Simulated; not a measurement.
Reaction (redistribution): `[F][AlH][SH]` + `[SiH3][SiH]1CBC1` → `[F][Al]([SiH3])[SH]` + `B1C[SiH2]C1`

Program: an electronic-structure code. Geometries: PBE0-D4/def2-TZVP. ΔE: electronic, gas phase. CBS: MP2 limit from def2 TZ/QZ plus the TZ coupled-cluster correction, frozen cores. This one scheme is used for every species. DFT in def2-TZVPP. B3LYP here is the variant with VWN-RPA as its local correlation; programs differ in this. Each species was taken in one conformer, which may not be the lowest.

| level | ΔE (kcal/mol) |
| --- | --- |
| ωB97M-V | -1.2 |
| PBE | -2.3 |
| B3LYP | -2.5 |
| MP2/def2-TZVPP | -0.6 |
| CCSD(T)/def2-TZVPP | -1.4 |
| SCS-MP2/def2-QZVPP | -1.0 |
| HF/CBS(def2) | -2.7 |
| CCSD/CBS(def2) | -1.6 |

What does CCSD(T)/CBS give? (An estimate is asked.)

Computed: -1.3 kcal/mol. The listed levels differ from it by 0.1, -1.0, -1.2, 0.7, -0.1, 0.3, -1.4, -0.3 kcal/mol.

Largest T1 diagnostic among the species: 0.013.

In def2-TZVPP, CCSD(T) changes the Hartree–Fock value by +1.4 kcal/mol (the triples alone add +0.4 kcal/mol) and MP2 changes it by +2.2 kcal/mol. The D4 term adds +1.3 kcal/mol with B3LYP and +0.7 kcal/mol with PBE0; it sums over pairs of atoms, weighted by their polarisabilities, and B3LYP, whose exchange is more repulsive, gets the larger term.

CCSD(T)/CBS has its own doubt, a few kJ/mol and more with outer-core shells, so smaller differences from it don't rank the levels.

Wall-clock times of runs on species here (5 to 14 atoms): PBE0-D4/def2-TZVPP single point (4 runs), 1.1 to 6 s each; CCSD(T)/def2-TZVPP single point (4 runs), 6.5 s to 17 min each. They ran on 2 to 4 threads of AMD EPYC 9R45 or Arm Neoverse V1 (where recorded). Some hosts were shared with other jobs. The program was a development build.
